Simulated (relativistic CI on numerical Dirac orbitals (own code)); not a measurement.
# What each ingredient does to the levels of Es LIV

Base calculation: Dirac-Coulomb-Breit CI, KLI orbitals optimised for each configuration, model QED, unscaled Slater integrals.

Configuration list (outside the closed core [Ar] 3d10): 4s2 4p6 4d10, 4s2 4p6 4d9 4f, 4s2 4p5 4d10 4f, 4s 4p6 4d10 4f, 4s2 4p6 4d9 5s, 4s2 4p6 4d9 5p, 4s2 4p6 4d9 5d, 4s2 4p5 4d10 5s, 4p6 4d10 4f2, 4p6 4d9 4f3, 4p5 4d10 4f3, 4p6 4d9 4f2 5s, 4p6 4d9 4f2 5p, 4p6 4d9 4f2 5d. Double excitations out of closed p, d and f shells are left out; levels of such configurations are missing from the list, as are those of other unlisted configurations, and high levels can miss mixing partners. These lack a partner that the ground configuration has and come out too high: 4s2 4p5 4d10 5s.

Variants: (1) P86 correlation estimate; (2) non-relativistic limit; (3) one mean potential for all configurations. Shifts of the energy above 4s2 4p6 4d10 1S_0, in eV, for the lowest level and the first level of each name with at least 55 % of one term (blank where a level changes its place among those of its configuration and J or its character, or is not in the variant):

```
               Level     Base   Δ(1)     Δ(2)   Δ(3)
   4s2 4p6 4d10 1S_0     0.00   0.00     0.00   0.00
4s2 4p6 4d9 4f 3P°_0   312.57  +0.21    -4.58  -0.29
4s2 4p6 4d9 4f 3P°_1   317.94  +0.21    -9.95  -0.29
4s2 4p6 4d9 4f 3F°_3   328.96  +0.21           -0.29
4s2 4p6 4d9 4f 3H°_6   344.05  +0.21   -27.73  -0.29
4s2 4p6 4d9 4f 3F°_4   351.93  +0.21   -29.69  -0.29
4s2 4p6 4d9 4f 3G°_5   354.61  +0.21           -0.29
4s2 4p6 4d9 4f 3D°_1   367.61  +0.21   -45.51  -0.30
4s2 4p6 4d9 4f 3H°_4   401.12  +0.21           -0.30
4s2 4p6 4d9 4f 3G°_3   412.43  +0.21   -84.78  -0.29
4s2 4p6 4d9 4f 1P°_1   453.96  +0.21   -62.71  -0.32
4s2 4p5 4d10 4f 3D_1   694.62  +0.43  -103.24  -0.44
4s2 4p5 4d10 4f 3D_2   702.45  +0.43  -111.06  -0.44
4s2 4p5 4d10 4f 3G_5   722.13  +0.43  -126.84  -0.45
4s2 4p5 4d10 4f 3F_4   732.19  +0.43           -0.44
4s2 4p5 4d10 4f 1D_2   734.18  +0.43           -0.45
 4s2 4p6 4d9 5s 3D_3   928.68  +1.81  +246.96  -0.50
 4s2 4p6 4d9 5s 1D_2   930.49  +1.81           -0.49
 4s2 4p6 4d9 5s 3D_1  1008.63  +1.81  +167.01  -0.38
 4s2 4p6 4d9 5s 3D_2  1009.76  +1.81           -0.37
4s2 4p6 4d9 5p 3F°_2  1096.47  +1.98  +148.75  -0.41
4s2 4p5 4d10 4f 3G_3  1117.56  +0.43           -0.47
```

At this charge energies of transitions that change n are usually good to better than 1 %, and those within a shell (Δn = 0) to a few per cent.

Ionisation energy from the two ground configurations alone: base 3293.87 eV; P86 correlation estimate 3296.26 eV. The NIST ASD value (theoretical) is 3294 eV.

LS names give the leading component of a level, which can be under half, so a name can repeat, a term be missing and a line seem to break the LS rules.

Time and hardware: 4 timed runs behind this needed 1.9 to 3.1 s of wall time each, on one thread of Arm Neoverse N1. The hosts were shared with other jobs.
